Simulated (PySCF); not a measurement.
XPS shifts beside NMR shieldings

Species: C4F3O2 (charge -1).
Atom-mapped SMILES: `[O:1]=[C:2]([O-:3])[C:4]#[C:5][C:6]([F:7])([F:8])[F:9]`

Binding energies: delta-SCF UKS SCAN, pcX-2 on the ionised atom, pcseg-1 elsewhere, spin-free X2C in PySCF 2.14.0. Shieldings: GIAO PBE0/pcSseg-1, non-relativistic, same geometry.

```tsv
atom	C 1s (eV)
C2	289.57
C4	286.88
C5	286.49
C6	294.96
```

What are the absolute isotropic shieldings of these atoms?

```tsv
atom	environment	C 1s (eV)	isotropic shielding (ppm)
C5	alkyne carbon	286.49	129.8
C4	alkyne carbon	286.88	82.5
C2	carboxylate carbon	289.57	31.9
C6	CF3 carbon	294.96	61.7
```

Among the listed atoms, is the one with the highest binding energy also the least shielded?

No. The highest binding energy is at C6 (294.96 eV, shielding 61.7 ppm), the lowest shielding at C2 (31.9 ppm, 289.57 eV).

By binding energy: C5 < C4 < C2 < C6. By shielding: C2 < C6 < C4 < C5.

Spin contamination (⟨S²⟩ against 0.75 for a pure doublet) is marked for C 1s of C4 (0.87), which makes this value less certain. The species carries charge -1, so core ionisation leaves a neutral species. The basis sets have no added diffuse functions. Geometry: PBE0-D3(BJ)/def2-SVP; no solvent, vibrations or thermal averaging.

Cost: of two timed runs behind this (inputs of 9 atoms), the shorter needed 14 s of wall time and the longer 38 s, on one thread of Arm Neoverse V1. For example: PBE0/pcSseg-1 NMR shielding, 14 s. The hosts were shared with other jobs.
